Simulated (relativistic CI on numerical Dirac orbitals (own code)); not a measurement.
**One change at a time: Bk²¹⁺**

Base calculation: Dirac-Coulomb-Breit CI, separate exchange-only KLI orbitals for each configuration, model QED, unscaled Slater integrals.

CI space (outside the closed core [Kr] 4d10): 4f14 5s2 5p6 5d8, 4f14 5s2 5p6 5d7 5f, 4f14 5s2 5p5 5d9, 4f14 5s2 5p6 5d7 6s, 4f14 5s2 5p6 5d7 5g, 4f14 5s 5p6 5d9, 4f14 5s2 5p5 5d8 5f, 4f14 5s2 5p6 5d7 6p, 4f14 5s2 5p6 5d6 5f 6s, 4f14 5s2 5p6 5d6 6s 6p, 4f14 5s2 5p6 5d7 6d, 4f14 5s2 5p5 5d8 5g, 4f14 5s 5p6 5d8 5f, 4f14 5s2 5p5 5d8 6s, 4f14 5s2 5p6 5d7 6f, 4f14 5s2 5p6 5d7 7p, 4f14 5s2 5p6 5d7 7f, 4f14 5s2 5p6 5d7 8p, 4f13 5s2 5p6 5d9, 4f14 5s2 5p5 5d8 7s, 4f14 5s2 5p6 5d6 6s2, 4f14 5s2 5p6 5d5 5f 6s2, 4f14 5s2 5p6 5d5 5g 6s2, 4f14 5s2 5p5 5d6 5f 6s2, 4f14 5p6 5d10, 4f14 5p5 5d10 5f, 4f14 5p6 5d9 6s, 4f14 5p5 5d10 6s, 4f14 5p5 5d9 5f 6s. Double excitations out of closed p, d and f shells are left out; levels of such configurations are missing from the list, as are those of other unlisted configurations, and high levels can miss mixing partners. These lack a partner that the ground configuration has and come out too high: 4f14 5s2 5p5 5d8 5g, 4f14 5s2 5p5 5d8 7s.

The lowest level and the first level of each name with at least 55 % of one term (blank where a level has no safe partner in the second run):

```
                    Level  Base (cm⁻¹)  Shift (cm⁻¹)
    4f14 5s2 5p6 5d8 3F_4            0             0
    4f14 5s2 5p6 5d8 3P_0        59759           -91
    4f14 5s2 5p6 5d8 3F_3       107257         +1825
    4f14 5s2 5p6 5d8 3P_1       133281         +1728
    4f14 5s2 5p6 5d8 1G_4       136896         +1938
    4f14 5s2 5p6 5d8 3F_2       229609         +3690
    4f14 5s2 5p6 5d8 1S_0       282935         +3506
 4f14 5s2 5p6 5d7 6s 5F_5      1004564         -1253
   4f14 5s2 5p5 5d9 3F°_4      1034648         +3814
4f14 5s2 5p6 5d7 5f 5I°_8      1101139         +2626
 4f14 5s2 5p6 5d7 6s 5F_4      1111565          +576
 4f14 5s2 5p6 5d7 6s 3H_6      1146890          +787
 4f14 5s2 5p6 5d7 6s 3P_0      1151059          +491
 4f14 5s2 5p6 5d7 6s 1H_5      1155517          +762
```

At this charge energies of transitions that change n are usually good to better than 1 %, and those within a shell (Δn = 0) to a few per cent. Terms inside the open d or f shell come out 10 to 20 % too wide with unscaled integrals.

**Question.** One thing was changed in a second run, which moved the levels as shown. Which?
A. QED terms removed
B. configuration mixing switched off
C. Breit term removed

**Answer.** C. Breit term removed. The Breit term mainly narrows fine-structure intervals, so removing it widens them.

LS names give the leading component of a level, which can be under half, so a name can repeat, a term be missing and a line seem to break the LS rules.

Time and hardware: of two timed runs behind this, the shorter took 9.4 s of wall time and the longer 12 s, on one thread of AMD EPYC 7R43 (Zen 3). The hosts were shared with other jobs.
